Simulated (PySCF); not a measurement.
Al(F)(OH)2(OH2) (AlFH4O3), SMILES O.[OH][Al]([OH])[F] (of its parts, which are bonded in the computed structure), neutral, multiplicity 1. Coordinates come from a B3LYP-D3(BJ)/def2-SVP optimisation. The structure was generated by enumeration; whether it is a known compound was not checked. Other conformers were not sampled.

All values below come from B3LYP-D3(BJ)/def2-SVP run with PySCF.

Harmonic wavenumbers (cm⁻¹): 124, 158, 201, 236, 254, 287, 294, 353, 453, 582, 613, 637, 690, 734, 905, 927, 1589, 3650, 3807, 3932, 3943. Rotational constants (GHz): 3.758, 3.418, 2.910; symmetry number 1.

Question: Work out the zero-point energy and the ideal-gas rigid-rotor harmonic-oscillator thermochemistry at 298.15 K and 1 atm.

Answer: ZPE = ½ Σ hcν = ½ × 24368 cm⁻¹ = 34.84 kcal/mol. H − E(el) = 40.43 kcal/mol. Entropy in cal/(mol K): translation 39.66, rotation 26.56, vibration 18.31, total 84.53. G − E(el) = 15.23 kcal/mol. Cp = 29.12 cal/(mol K). Modes under 150 cm⁻¹ make the vibrational entropy uncertain.
